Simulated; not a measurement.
Reactions of CH$_{9}$AlBNSi, SMILES `BC[SiH2][NH][AlH2]`.

Calculated with an electronic-structure code (gas phase, PBE0-D4/def2-TZVP geometries, no zero-point term in ΔE). CBS: MP2 limit from def2 TZ/QZ plus the TZ coupled-cluster correction, frozen cores. This one scheme is used for every species. Functionals use def2-TZVPP. For Br, Ge outer-core shells are correlated without core-valence functions, which leaves a few kJ/mol of doubt a bond. Scalar relativity is left out up to krypton. Each species was taken in one conformer, which may not be the lowest. Close contacts that the SMILES don't draw, and that count in the energies: Al···F 2.01 Å in `FC[SiH2][NH][AlH2]`.

| reaction | CCSD(T)/CBS(def2) (kcal/mol) |
| --- | --- |
| `BC[SiH2][NH][AlH2]` + HBr → `[AlH2][NH][SiH2]Br` + `BC` | -21.7 |
| `BC[SiH2][NH][AlH2]` + `FC#CF` → `F[SiH2][NH][AlH2]` + `BCC#CF` | -65.7 |
| `BC[SiH2][NH][AlH2]` + `C=C=N` → `BC[SiH2]N=C=C` + `[NH2][AlH2]` | ? |
| `BC[SiH2][NH][AlH2]` + H–F → `FC[SiH2][NH][AlH2]` + BH₃ | ? |
| `BC[SiH2][NH][AlH2]` → `[BH2][AlH][N](C)[SiH3]` | ? |
| `BC[SiH2][NH][AlH2]` + H₂ → `BC[SiH3]` + `[NH2][AlH2]` | 9.3 |
| `BC[SiH2][NH][AlH2]` + `OC(F)Cl` → `BOC(F)Cl` + `C[SiH2][NH][AlH2]` | -25.3 |
| `BC[SiH2][NH][AlH2]` + `[SiH3][GeH3]` → `B[CH2][GeH2][SiH3]` + `[AlH2][NH][SiH3]` | 3.0 |
| `BC[SiH2][NH][AlH2]` + `CC[SiH2]Br` → `[AlH2][NH][SiH2]Br` + `BC[SiH2]CC` | -1.6 |
| `BC[SiH2][NH][AlH2]` + `O[SiH](F)[SiH3]` → `B[Si](O)(F)[SiH3]` + `C[SiH2][NH][AlH2]` | 11.7 |

Question: Fill in the missing values. (Estimate.)

Answer: The calculation gave: `BC[SiH2][NH][AlH2]` + `C=C=N` → `BC[SiH2]N=C=C` + `[NH2][AlH2]`: -2.2 kcal/mol; `BC[SiH2][NH][AlH2]` + H–F → `FC[SiH2][NH][AlH2]` + BH₃: +29.0 kcal/mol; `BC[SiH2][NH][AlH2]` → `[BH2][AlH][N](C)[SiH3]`: +34.6 kcal/mol.

Largest T1 diagnostic: 0.015, for `C=C=N`.

Wall times of runs on species here (2 to 16 atoms): PBE0-D4/def2-TZVPP single point (26 runs), 0.05 to 4.9 s each; PBE0-D4/def2-TZVP relaxation (26 runs), 0.15 s to 7.6 min each; PBE0-D4/def2-TZVP vibrational analysis (18 runs), 0.15 s to 5 min each; CCSD(T)/def2-TZVPP single point (26 runs), 0.1 s to 21 min each. They ran on 2 to 4 threads of various AMD EPYC, Arm Neoverse and Intel Xeon processors (where recorded). Some hosts were shared, and the program was a development build.
